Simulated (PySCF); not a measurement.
C2H4OSe, SMILES C1OC[Se]1. Heavy atoms are numbered as in [CH2:1]1[O:2][CH2:3][Se:4]1. Hydrogens are named by the atom that carries them.

Geometry: PBE-D3(BJ)/def2-SVP. This is a generated structure with no PubChem entry under its InChIKey; it may be hypothetical.

Computed with PBE/def2-TZVP in PySCF.

Atomic charges (e), one atom of each kind:

```json
[
 {"atom": "C1 (CH2)", "Mulliken": "-0.09", "IAO": "-0.13", "Löwdin": "-0.45", "meta-Löwdin": "-0.06"},
 {"atom": "O2", "Mulliken": "-0.24", "IAO": "-0.37", "Löwdin": "0.14", "meta-Löwdin": "-0.36"},
 {"atom": "Se4", "Mulliken": "-0.05", "IAO": "0.05", "Löwdin": "0.32", "meta-Löwdin": "0.01"},
 {"atom": "H on C1", "Mulliken": "0.12", "IAO": "0.15", "Löwdin": "0.11", "meta-Löwdin": "0.12"}
]
```

### Question
Give the Mayer and Wiberg (Löwdin basis) orders of the bonds. (The exact figures need the calculation; the answer reports its results.)

### Answer

| bond | Mayer | Wiberg |
|---|---|---|
| C1–O2 | 1.04 | 1.50 |
| O2–C3 | 1.04 | 1.50 |
| C1–Se4 | 1.05 | 1.34 |
| C3–Se4 | 1.05 | 1.34 |
